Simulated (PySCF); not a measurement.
Job file and geometry (Å, from PBE0-D3(BJ)/def2-SVP) of an NMR shielding run on (H2In-mu-NCS)2, GIAO wB97X-D/pcSseg-1 In:def2-TZVP NMR shielding, core potentials past Kr, else non-relativistic, gas phase (PySCF 2.14.0, density-fitted response routines); density fitting, a coarse starting grid and PySCF grid level 2 are the driver's defaults:

```
$ OMP_NUM_THREADS=1 python probes_run.py task.json out

{"job": {"kind": "nmr", "xc": "wB97X-D", "basis": {"default": "pcSseg-1", "In": "def2-TZVP"}, "pop": false}, "charge": 0, "multiplicity": 1}
In     0.541994     0.944410    -1.364920
H     -0.684344     2.032243    -1.847852
H      2.128832     0.499740    -1.817851
N      0.550803     1.002497     0.906440
C      0.988969     1.829329     1.674696
S      1.555184     2.902709     2.676129
In    -0.516877    -0.956703     1.366261
H      0.710410    -2.043061     1.849532
H     -2.102378    -0.506153     1.816999
N     -0.522591    -1.014296    -0.905613
C     -0.975126    -1.845962    -1.660262
S     -1.559396    -2.927522    -2.642571
```

Q: Write the output of this run.

A: 
```
coarse grid: 59296 points
cycle   1  E = -1362.7872200586  dE = -6.308e+01  |g| = 2.984e+00  |ddm| = 6.426e+01
cycle   2  E = -1359.4943820418  dE =  3.293e+00  |g| = 5.186e+00  |ddm| = 1.066e+01
cycle   3  E = -1364.6604722166  dE = -5.166e+00  |g| = 8.593e-01  |ddm| = 5.178e+00
cycle   4  E = -1364.7373291467  dE = -7.686e-02  |g| = 5.343e-01  |ddm| = 9.285e-01
cycle   5  E = -1364.7970143089  dE = -5.969e-02  |g| = 3.003e-02  |ddm| = 3.914e-01
cycle   6  E = -1364.7972394601  dE = -2.252e-04  |g| = 2.334e-02  |ddm| = 5.191e-02
cycle   7  E = -1364.7973932959  dE = -1.538e-04  |g| = 2.977e-03  |ddm| = 2.734e-02
cycle   8  E = -1364.7973997672  dE = -6.471e-06  |g| = 1.021e-03  |ddm| = 8.669e-03
final grid: 117472 points
cycle   9  E = -1364.8023175131  dE = -2.617e-05  |g| = 2.831e-03  |ddm| = 3.949e-02
cycle  10  E = -1364.8023181957  dE = -6.826e-07  |g| = 2.180e-03  |ddm| = 5.142e-03
cycle  11  E = -1364.8023188823  dE = -6.866e-07  |g| = 1.714e-04  |ddm| = 3.304e-03
cycle  12  E = -1364.8023188919  dE = -9.634e-09  |g| = 1.941e-04  |ddm| = 3.871e-04
cycle  13  E = -1364.8023189030  dE = -1.111e-08  |g| = 4.705e-05  |ddm| = 2.199e-04
cycle  14  E = -1364.8023189044  dE = -1.336e-09  |g| = 2.883e-05  |ddm| = 8.640e-05
cycle  15  E = -1364.8023189049  dE = -5.002e-10  |g| = 1.102e-05  |ddm| = 5.854e-05
converged SCF energy = -1364.8023189049

GIAO shielding tensors (ppm)
atom      isotropic    diamagn.    paramagn.     s11        s22        s33       span
  0 In         nan         nan         nan        nan        nan        nan        nan
  1 H       25.948      27.072      -1.124     18.704     19.322     39.818     21.114
  2 H       25.951      27.046      -1.096     18.707     19.322     39.822     21.116
  3 N      123.238     338.170    -214.932     -4.042     27.668    346.087    350.129
  4 C       11.012     262.366    -251.354   -136.899   -110.167    280.102    417.000
  5 S      710.951    1056.423    -345.472    524.245    595.459   1013.148    488.903
  6 In         nan         nan         nan        nan        nan        nan        nan
  7 H       25.948      27.067      -1.119     18.686     19.330     39.827     21.141
  8 H       25.948      27.108      -1.160     18.701     19.335     39.808     21.107
  9 N      123.213     338.201    -214.988     -4.062     27.604    346.096    350.158
 10 C       10.959     262.353    -251.395   -136.952   -110.216    280.044    416.996
 11 S      710.667    1056.418    -345.750    523.918    595.194   1012.891    488.973
```

Q: Turn these shieldings into chemical shifts. δ = σ(ref) − σ, references computed at the same level: TMS for 1H (σref 31.38), 13C (σref 184.54); 15N (σref 263.98) vs NH3; 33S (σref 493.71) vs CS2.

A: Averaging equivalent atoms: H 1/2/7/8: 5.43; N 3/9: 140.8; C 4/10: 173.6; S 5/11: -217 ppm. No reference was computed at this level for In. Experimental scales use liquid or dissolved standards, which lie at an offset from isolated NH3 (liquid NH3: subtract about 20 ppm).

In is described by an effective core potential, so it has no shielding of its own here; spin–orbit effects on the atoms bonded to it, which can be large, are absent, and the values of these neighbours are rough.

Size and cost of the density-fitted run: 236 basis functions, 70 s wall time on 1 thread of an Arm Neoverse V1, shared host; peak memory 1.3 GiB.
